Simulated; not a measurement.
Consider the cleavage of the Si–Si bond: `C[SiH2][SiH](Cl)Cl` + `CC=N` → `C/C=N\[SiH2]C` + dichlorosilane.

Calculated with an electronic-structure code (gas phase, PBE0-D4/def2-TZVP geometries, no zero-point term in ΔE). CCSD(T)/CBS is the MP2 limit (def2-TZVPP, def2-QZVPP) plus CCSD(T) − MP2 in def2-TZVPP, frozen cores. DFT in def2-TZVPP. B3LYP here is the variant with VWN-RPA as its local correlation; programs differ in this. HSE06 is defined as in plane-wave codes. One conformer a species, not always the lowest.

`C[SiH2][SiH](Cl)Cl`:

```xyz
11

C     1.419    0.756   -0.565
Si    0.480   -0.815   -0.181
Si   -1.634   -0.259    0.644
Cl   -1.401    0.886    2.339
Cl   -2.621    0.863   -0.772
H     1.532    1.363    0.336
H     2.413    0.526   -0.953
H     0.885    1.347   -1.311
H     1.172   -1.633    0.853
H     0.288   -1.654   -1.396
H    -2.532   -1.381    1.005
```

`CC=N`:

Cartesian coordinates in Å:
```
C -0.200 -0.658 -0.447
C 0.138 0.262 0.680
N 0.408 1.494 0.622
H -1.187 -1.103 -0.290
H -0.194 -0.137 -1.406
H 0.514 -1.486 -0.488
H 0.151 -0.197 1.675
H 0.370 1.825 -0.345
```

`C/C=N\[SiH2]C`:

```xyz
14

C    -0.635    0.287   -2.216
C     0.042    1.173   -1.219
N     0.549    0.862   -0.110
Si    0.686   -0.640    0.744
C    -0.002   -0.387    2.457
H    -1.644    0.660   -2.417
H    -0.691   -0.748   -1.881
H    -0.095    0.330   -3.168
H     0.090    2.230   -1.525
H     2.139   -0.954    0.795
H    -0.004   -1.809    0.111
H     0.128   -1.288    3.061
H    -1.069   -0.157    2.415
H     0.506    0.442    2.954
```

`Cl[SiH2]Cl`:

Cartesian coordinates in Å:
```
Cl 1.622 -0.739 0.822
Si -0.022 -0.008 -0.139
Cl -1.296 0.851 1.205
H -0.720 -1.131 -0.793
H 0.416 1.027 -1.095
```

```tsv
level	ΔE (kJ/mol)	difference from CCSD(T)/CBS
revPBE-D4	-18.1	14.0
BLYP-D4	-29.5	2.6
PBE0-D4	-21.0	11.1
HSE06-D4	-21.0	11.1
PBE	-18.8	13.3
BLYP	-33.1	-1.0
PBE0	-23.4	8.7
B3LYP	-36.2	-4.1
CAM-B3LYP	-40.3	-8.2
HF/def2-SVP	-41.4	-9.3
HF/def2-TZVPP	-49.9	-17.8
SCS-MP2/def2-TZVPP	-41.5	-9.4
CCSD/def2-TZVPP	-34.2	-2.1
CCSD(T)/def2-TZVPP	-32.3	-0.2
MP2/CBS(def2)	-39.8	-7.7
CCSD/CBS(def2)	-34.1	-2.0
CCSD(T)/CBS	-32.1	0
```

Largest T1 diagnostic among the species: 0.012.

In def2-TZVPP, CCSD(T) changes the Hartree–Fock value by +17.7 kJ/mol (the triples alone add +2.0 kJ/mol) and MP2 changes it by +9.9 kJ/mol. Leaving LDA and LC-ωPBE aside and taking each functional with its dispersion term where it has one, the values, not all of them listed here, spread over 21.9 kJ/mol, from B2PLYP to PBE-D4. LDA lies −5.6 kJ/mol from PBE without D4. From BLYP to BHLYP (50 % exact exchange), in def2-TZVPP and without D4, ΔE moves by −9.8 kJ/mol.

CCSD(T)/CBS has its own doubt, a few kJ/mol and more with outer-core shells, so smaller differences from it don't rank the levels.

Wall-clock times of runs on species here (5 to 14 atoms): BLYP-D4/def2-TZVPP single point (4 runs), 0.85 to 2.6 s each on 2 to 4 threads; CCSD(T)/def2-SVP single point (4 runs), 0.55 to 9 s each on 2 to 4 threads; PBE0-D4/def2-TZVPP single point (4 runs), 1.1 to 3.6 s each on 2 to 4 threads; LC-wPBE/def2-TZVPP single point, 3.4 s on 4 threads; PBE0-D4/def2-TZVP relaxation (4 runs), 9 to 33 s each on 2 to 4 threads; PBE0-D4/def2-TZVP vibrational analysis (4 runs), 25 s to 3.8 min each on 2 to 4 threads. The processor was Arm Neoverse V1 (where recorded). Some hosts were shared, so the times are rough. The program was a development build.
